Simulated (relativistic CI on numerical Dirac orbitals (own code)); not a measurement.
# Level scheme of Hf X

Computed by Dirac-Coulomb-Breit CI, separate exchange-only KLI orbitals for each configuration, QED by a radiative potential, unscaled Slater integrals (own radial code, finite nucleus).

Configuration list (outside the closed core [Kr] 4d10): 4f¹³5s²5p², 4f¹²5s²5p³, 4f¹⁴5s²5p, 4f¹³5s5p³, 4f¹²5s5p⁴, 4f¹³5s²5p5d, 4f¹⁴5s²5d, 4f¹⁴5s5p², 4f¹²5s²5p²5d, 4f¹³5s5p²5d, 4f¹¹5s²5p³6s, 4f¹⁴5s²6s, 4f¹³5s²5p5f, 4f¹⁴5p³, 4f¹⁴5s²6p, 4f¹²5s²5p²6s, 4f¹³5s²5p6s, 4f¹⁴5s²5f, 4f¹³5s²5p5g, 4f¹³5s5p²5f, 4f¹³5s²5p6p, 4f¹⁴5s²5g, 4f¹⁴5s5p6p, 4f¹⁴5p²5d, 4f¹⁴5s5p5f, 4f¹³5s²5d6p, 4f¹³5s²5d², 4f¹⁴5s5d², 4f¹²5s²5d³, 4f¹⁴5s5p5d, 4f¹⁴5s5p6s, 4f¹⁴5s5d6s, 4f¹³5s²6s², 4f¹⁴5s6s², 4f¹²5s²5d6s². Double excitations out of closed p, d and f shells are left out; levels of such configurations are missing from the list, as are those of other unlisted configurations, and high levels can miss mixing partners. Some configurations lack a partner that the ground configuration has and come out too high, among them 4f¹³5s5p²5d, 4f¹²5s²5p²6s, 4f¹³5s5p²5f.

```csv
No.,Configuration,Term,J,E (eV),%,Landé g,jj configuration (%)
1,4f¹²(3H)5p³(2P°),⁴I°,15/2,0.0000,44,1.236,4f7/2^6 5p3/2 (87)
2,4f¹²5s²5p³,⁴G°,11/2,0.8084,27,1.195,4f7/2^6 5p3/2 (85)
3,4f¹²(3H)5p³(2P°),²G°,9/2,0.9715,25,1.121,4f7/2^6 5p3/2 (68)
4,4f¹²(3H)5p³(2P°),⁴H°,13/2,1.2723,44,1.224,4f7/2^6 5p3/2 (77)
5,4f¹²(3F)5p³(2P°),⁴F°,9/2,1.5602,35,1.250,4f7/2^6 5p3/2 (88)
6,4f¹²(3H)5p³(2P°),⁴G°,7/2,1.6366,31,0.992,4f5/2^5 4f7/2^7 5p3/2 (49)
7,4f¹²(3H)5p³(2P°),⁴G°,5/2,1.8895,40,0.686,4f7/2^6 5p3/2 (55)
8,4f¹²(3F)5p³(2P°),⁴G°,11/2,2.0441,28,1.218,4f7/2^6 5p3/2 (79)
9,4f¹³5p²(3P),⁴F°,7/2,2.0990,26,1.164,4f7/2^7 5p1/2^2 (87)
10,4f¹²(3F)5p³(2P°),⁴F°,7/2,2.3450,21,1.211,4f5/2^5 4f7/2^7 5p3/2 (54)
11,4f¹²(3H)5p³(2P°),⁴I°,13/2,2.3884,32,1.125,4f5/2^5 4f7/2^7 5p3/2 (89)
12,4f¹²(3H)5p³(2P°),⁴H°,9/2,2.9612,26,1.037,4f5/2^5 4f7/2^7 5p3/2 (70)
13,4f¹²(3F)5p³(4S°),⁶F°,5/2,3.0250,27,1.122,4f7/2^6 5p3/2 (42)
14,4f¹²(3H)5p³(4S°),⁴H°,11/2,3.2996,29,1.132,4f5/2^5 4f7/2^7 5p3/2 (76)
15,4f¹²(3F)5p³(4S°),⁶F°,3/2,3.3993,35,1.089,4f7/2^6 5p3/2 (44)
16,4f¹²5s²5p³,²F°,5/2,3.4358,24,0.918,4f5/2^5 4f7/2^7 5p3/2 (42)
17,4f¹²(3H)5p³(4S°),²H°,11/2,3.7099,26,1.078,4f5/2^5 4f7/2^7 5p3/2 (90)
18,4f¹²(3F)5p³(2P°),⁴G°,7/2,3.7323,23,1.113,4f5/2^5 4f7/2^7 5p3/2 (57)
19,4f¹²(3F)5p³(4S°),⁶F°,1/2,3.9055,43,-0.122,4f5/2^5 4f7/2^7 5p3/2 (36)
20,4f¹²(1G)5p³(4S°),⁴G°,9/2,3.9318,22,1.103,4f5/2^5 4f7/2^7 5p3/2 (85)
21,4f¹²(3F)5p³(2P°),²F°,7/2,4.0522,27,1.003,4f5/2^5 4f7/2^7 5p3/2 (94)
22,4f¹³5p²(3P),⁴G°,5/2,4.1553,29,0.882,4f5/2^5 4f7/2^8 5p1/2^2 (83)
23,4f¹²(3F)5p³(4S°),⁴F°,5/2,4.2016,20,1.064,4f5/2^5 4f7/2^7 5p3/2 (45)
24,4f¹²(3F)5p³(4S°),⁴F°,9/2,4.3971,23,1.131,4f5/2^5 4f7/2^7 5p3/2 (82)
25,4f¹²(3F)5p³(2P°),²G°,7/2,4.7470,27,1.020,4f7/2^6 5p3/2 (46)
26,4f¹²(3F)5p³(4S°),⁴F°,3/2,4.7533,57,0.668,4f5/2^5 4f7/2^7 5p3/2 (87)
27,4f¹²(3F)5p³(2P°),²D°,5/2,5.2110,24,1.035,4f5/2^4 4f7/2^8 5p3/2 (47)
28,4f¹²(3H)5p³(2P°),⁴H°,7/2,5.2415,36,0.857,4f5/2^4 4f7/2^8 5p3/2 (81)
29,4f¹²(1G)5p³(2P°),²H°,11/2,5.4161,24,1.067,4f5/2^4 4f7/2^8 5p3/2 (87)
30,4f¹²(1I)5p³(2P°),²H°,9/2,5.5962,34,0.969,4f5/2^4 4f7/2^8 5p3/2 (58)
31,4f¹²(3P)5p³(2P°),⁴P°,5/2,6.1063,28,1.221,4f5/2^5 4f7/2^7 5p3/2 (67)
32,4f¹²(1D)5p³(2P°),²P°,3/2,6.5788,28,1.212,4f7/2^6 5p3/2 (39)
33,4f¹²(3P)5p³(2P°),⁴D°,7/2,6.7331,27,1.283,4f5/2^5 4f7/2^7 5p3/2 (42)
34,4f¹²(1I)5p³(2P°),²K°,15/2,6.7933,51,1.091,4f5/2^5 4f7/2^7 5p3/2 (86)
35,4f¹²(1D)5p³(2P°),²P°,1/2,6.8094,51,0.572,4f7/2^6 5p3/2 (48)
36,4f¹²(1I)5p³(2P°),²H°,9/2,6.8911,45,0.924,4f5/2^5 4f7/2^7 5p3/2 (66)
37,4f¹²(1D)5p³(4S°),⁴D°,3/2,7.4649,30,1.541,4f5/2^4 4f7/2^8 5p3/2 (39)
38,4f¹²5s²5p³,⁴D°,5/2,7.7737,21,1.277,4f5/2^5 4f7/2^7 5p3/2 (42)
39,4f¹²(3P)5p³(4S°),⁴P°,1/2,8.3448,43,1.459,4f5/2^5 4f7/2^7 5p3/2 (71)
40,4f¹²(1I)5p³(4S°),⁴I°,11/2,8.3906,45,0.970,4f5/2^5 4f7/2^7 5p3/2 (80)
41,4f¹²(3P)5p³(4S°),⁴P°,5/2,8.7133,26,1.271,4f5/2^5 4f7/2^7 5p3/2 (59)
42,4f¹²(1I)5p³(4S°),⁴I°,13/2,8.8168,49,1.071,4f5/2^5 4f7/2^7 5p3/2 (79)
43,4f¹²(1D)5p³(4S°),⁴D°,7/2,8.8445,30,1.306,4f5/2^4 4f7/2^8 5p3/2 (59)
44,4f¹²(3P)5p³(2P°),²D°,3/2,8.8548,33,0.936,4f5/2^5 4f7/2^7 5p3/2 (49)
45,4f¹²(3H)5p³(4S°),⁶H°,15/2,8.9246,46,1.228,4f7/2^6 5p1/2 5p3/2^2 (89)
46,4f¹³5p²(3P),⁴F°,9/2,9.1865,51,1.262,4f7/2^7 5p1/2 5p3/2 (73)
47,4f¹²(3P)5p³(4S°),⁶P°,3/2,9.3241,28,1.829,4f5/2^5 4f7/2^7 5p3/2 (64)
48,4f¹²(3H)5p³(2D°),⁴H°,13/2,9.9412,56,1.204,4f7/2^6 5p1/2 5p3/2^2 (82)
49,4f¹²(3H)5p³(2D°),⁴G°,11/2,9.9735,28,1.203,4f7/2^6 5p1/2 5p3/2^2 (51)
50,4f¹²5s²5p³,²P°,1/2,10.0454,32,1.167,4f5/2^5 4f7/2^7 5p3/2 (42)
51,4f¹³5p²(3P),²F°,5/2,10.1790,31,0.996,4f7/2^7 5p1/2 5p3/2 (68)
52,4f¹²(3H)5p³(4S°),²H°,9/2,10.2461,29,1.068,4f7/2^6 5p1/2 5p3/2^2 (76)
53,4f¹³5p²(3P),⁴F°,3/2,10.2558,69,0.513,4f5/2^5 4f7/2^8 5p1/2 5p3/2 (74)
54,4f¹²(1G)5p³(4S°),⁴G°,11/2,10.5114,30,1.199,4f7/2^6 5p1/2 5p3/2^2 (88)
55,4f¹²5s²5p³,²F°,7/2,10.5421,25,1.085,4f7/2^6 5p1/2 5p3/2^2 (58)
56,4f¹³5p²(3P),⁴D°,7/2,10.5837,16,1.094,4f7/2^7 5p1/2 5p3/2 (44)
57,4f¹³5p²(1D),²D°,5/2,10.8801,19,0.960,4f7/2^6 5p1/2 5p3/2^2 (43)
58,4f¹²(3H)5p³(2D°),²G°,9/2,11.1169,22,1.086,4f5/2^5 4f7/2^7 5p1/2 5p3/2^2 (72)
59,4f¹³5p²(1D),²P°,3/2,11.2483,45,1.211,4f7/2^7 5p1/2 5p3/2 (51)
60,4f¹²(3H)5p³(4S°),⁴H°,7/2,11.2590,33,0.963,4f5/2^5 4f7/2^7 5p1/2 5p3/2^2 (64)
61,4f¹²(3H)5p³(4S°),⁴H°,13/2,11.2652,36,1.126,4f5/2^5 4f7/2^7 5p1/2 5p3/2^2 (91)
62,4f¹²(3H)5p³(4S°),⁶H°,5/2,11.3164,25,0.719,4f5/2^4 4f7/2^8 5p1/2 5p3/2^2 (34)
63,4f¹²(3F)5p³(4S°),⁶F°,9/2,11.3819,23,1.228,4f7/2^6 5p1/2 5p3/2^2 (74)
64,4f¹²(3H)5p³(4S°),⁴H°,11/2,11.3984,28,1.055,4f5/2^5 4f7/2^7 5p1/2 5p3/2^2 (68)
65,4f¹²(3H)5p³(2D°),⁴K°,17/2,11.6067,99,1.174,4f7/2^6 5p1/2 5p3/2^2 (91)
66,4f¹³5p²(1D),²H°,11/2,11.6381,30,1.151,4f7/2^7 5p1/2 5p3/2 (41)
67,4f¹³5p²(1D),²P°,1/2,11.7057,39,0.437,4f5/2^5 4f7/2^8 5p1/2 5p3/2 (54)
68,4f¹²(3F)5p³(2D°),²F°,7/2,11.8037,19,1.071,4f5/2^5 4f7/2^7 5p1/2 5p3/2^2 (48)
69,4f¹²(3H)5p³(2D°),⁴I°,15/2,11.8524,62,1.152,4f7/2^6 5p1/2 5p3/2^2 (83)
70,4f¹²(3H)5p³(2D°),⁴H°,13/2,11.9788,49,1.156,4f7/2^6 5p1/2 5p3/2^2 (81)
```

Energies count from the lowest computed level; ° marks odd parity. Percentages are summed over parent terms; the parents shown are those of the largest component, closed shells are left out there. Filled j subshells are mostly left out of the jj labels.

The mean weight of the leading LS term, summed over parents, in these 70 levels is 34 %, and that of the leading jj configuration (from the same eigenvectors) 66 %, so jj coupling describes them better and the LS labels are nominal.

At this charge transitions that keep the count of f electrons are usually good to a few per cent. Terms inside the open d or f shell come out 10 to 20 % too wide with unscaled integrals. Levels and lines within the n = 5 or 6 shells can be off by up to 10 % or somewhat more, and those that change n by about 2 %, since core polarisation is missing. Levels that differ in their count of f electrons can be misplaced by several ten thousand cm⁻¹, since the correlation energy of f electrons is missing or only estimated; rates across such gaps can be off by orders of magnitude. The computed lowest level isn't the tabulated ground level, which NIST ASD gives as 4f13 5p2 4F°7/2; for such ions that label comes from theory and may be the wrong one.

LS names give the leading component of a level, which can be under half, so a name can repeat, a term be missing and a line seem to break the LS rules.

The calculation behind this took 10 s of wall time on one thread of Arm Neoverse V2. The host was shared with other jobs, which can slow a run.
